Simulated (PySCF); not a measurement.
Ranking problems on computed properties.

Each SMILES stands for a single optimised conformer of the isolated species, non-relativistic unless stated. Electronic properties by PySCF.

The conformers computed, where there is a choice (atom-mapped SMILES and torsion angles):
- `[CH3:1][C@@H:2]1[CH2:3][P@:4]1(=[O:5])[PH2:6]`: H–P6–P4–C3 106°, H–P6–P4–C3 -163°
- `[F:1][CH2:2][C:3]#[C:4][CH2:5][C:6]([F:7])([F:8])[F:9]`: C4–C5–C6–F7 60°
- `[F:1][C:2]1=[C:3]([C:4]([F:5])([F:6])[F:7])[CH2:8][CH2:9]1`: C2–C3–C4–F5 -121°
- `[CH2:1]=[CH:2][CH2:3][NH2:4]`: C1–C2–C3–N4 -133°, H–N4–C3–C2 -179°, H–N4–C3–C2 62°
- `[CH3:1][C:2](=[O:3])[O:4][c:5]1[cH:6][nH+:7][cH:8][nH:9]1`: C1–C2–O4–C5 -178°, C2–O4–C5–C6 0°

The conformers of `CC[C@H]1C[SiH2]O[SiH2]1` aren't listed.

Task: Rank by smallest rotational constant, lowest first (GFN2-xTB).
A. `FCC#CCC(F)(F)F`
B. `C[C@@H]1CN1`
C. `C=CCN`
D. `N[SiH3]`
E. `FC1=C(C(F)(F)F)CC1`
F. `O(C(C)=O)c1c[nH+]c[nH]1`
G. `C1CNC1`
H. `C[C@H]1[P@](P)(=O)C1`

Result: A (0.593 GHz), F (0.860 GHz), E (1.003 GHz), H (1.447 GHz), C (4.098 GHz), B (5.856 GHz), G (6.653 GHz), D (12.407 GHz).

Task: Rank by electronic spatial extent ⟨r²⟩ about the centre of nuclear charge, highest first (CAM-B3LYP/def2-SVPD at GFN2-xTB geometries).
A. `C[C@@H]1CN1`
B. `FC(CC#CCF)(F)F`
C. `N[SiH3]`
D. `CC(=O)Oc1c[nH+]c[nH]1`

Result: B (1721 bohr²), D (1264 bohr²), A (279 bohr²), C (155 bohr²).

Task: By how much do the two ends of that ranking differ?

Result: By 1566 bohr², between `FCC#CCC(F)(F)F` and `N[SiH3]`.

Task: Rank by lowest singlet excitation, lowest first (TDDFT CAM-B3LYP/def2-SVPD at GFN2-xTB geometries).
A. `C[C@@H]1CN1`
B. `C1(CCC=1C(F)(F)F)F`
C. `N[SiH3]`
D. `C1CNC1`
E. `O=[P@]1(P)C[C@H]1C`

Result: E (5.74 eV), D (5.98 eV), C (6.27 eV), A (6.74 eV), B (7.16 eV).

Task: By how much do the two ends of that ranking differ?

Result: By 1.42 eV, between `FC1=C(C(F)(F)F)CC1` and `C[C@@H]1C[P@]1(=O)P`.

Task: Rank by lowest triplet excitation (Tamm–Dancoff), lowest first (TDA CAM-B3LYP/def2-SVPD at GFN2-xTB geometries).
A. `FC(F)(F)C1CCC=1F`
B. `N[SiH3]`
C. `C[C@@H]1CN1`
D. `CC[C@H]1C[SiH2]O[SiH2]1`
E. `FCC#CCC(F)(F)F`
F. `CC(=O)Oc1c[nH+]c[nH]1`
G. `C[C@@H]1C[P@]1(=O)P`
H. `C1CNC1`

Result: F (4.11 eV), A (4.36 eV), G (5.17 eV), E (5.28 eV), H (5.71 eV), B (5.91 eV), C (6.50 eV), D (6.85 eV).

Task: Give the two extremes of that set in kJ/mol.

Result: `CC(=O)Oc1c[nH+]c[nH]1`: 397 kJ/mol; `CC[C@H]1C[SiH2]O[SiH2]1`: 661 kJ/mol.

Task: Rank by dipole moment, lowest first (CAM-B3LYP/def2-SVPD at GFN2-xTB geometries).
A. `C1CNC1`
B. `[C@@H]1(NC1)C`
C. `FCC#CCC(F)(F)F`
D. `C[C@@H]1C[P@]1(=O)P`
E. `C(F)(C1CCC=1F)(F)F`
F. `N[SiH3]`

Result: C (0.41 D), F (1.13 D), A (1.33 D), B (1.76 D), E (3.46 D), D (3.73 D).

Task: By how much do the two ends of that ranking differ?

Result: By 3.32 D, between `C[C@@H]1C[P@]1(=O)P` and `FCC#CCC(F)(F)F`.

Task: Rank by static isotropic polarisability, lowest first (CAM-B3LYP/def2-SVPD at GFN2-xTB geometries).
A. `C1[C@@H]([SiH2]O[SiH2]1)CC`
B. `FCC#CCC(F)(F)F`
C. `C[C@@H]1CN1`
D. `C[C@@H]1C[P@]1(=O)P`

Result: C (43.4 au), B (62.6 au), D (87.4 au), A (96.3 au).

Task: By how much do the two ends of that ranking differ?

Result: By 52.9 au, between `CC[C@H]1C[SiH2]O[SiH2]1` and `C[C@@H]1CN1`.

Timing: 9 timed runs behind this (inputs of 7 to 19 atoms) needed 3.9 s to 2 min of wall time each (median 45 s), on one thread of Arm Neoverse V1 (where recorded). Some hosts were shared with other jobs, which can slow a run.
